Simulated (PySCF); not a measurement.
Computed with PySCF with B3LYP-D3(BJ)/def2-TZVP // PBE0-D3(BJ)/def2-TZVP. Gas-phase values, no solvent. One relaxed conformer stands for a flexible species; it need not be the lowest. B3LYP has the VWN-RPA correlation part, as in Gaussian. Delta-SCF ions had no search for a lower state. 

Reference species (SMILES): `O([SiH3])[SiH2][SiH3]` (Si–O–Si–Si torsion 9°) (neutral, multiplicity 1).

* **vertical ionisation energy (Delta-SCF)**: 9.88 eV
* **HOMO–LUMO gap**: 7.03 eV
* **HOMO**: -7.80 eV
* **LUMO**: -0.77 eV

Changed species: `O[SiH]([SiH3])[SiH3]` (H–O–Si–Si torsion 57°).

Q: Give the shifts of the vertical ionisation energy (Delta-SCF), HOMO–LUMO gap, HOMO and LUMO.

A: the vertical ionisation energy (Delta-SCF) drops by 0.45 eV, to 9.43 eV; the HOMO–LUMO gap falls by 0.56 eV, to 6.47 eV; the HOMO increases by 0.37 eV, to -7.43 eV; the LUMO falls by 0.19 eV, to -0.96 eV.
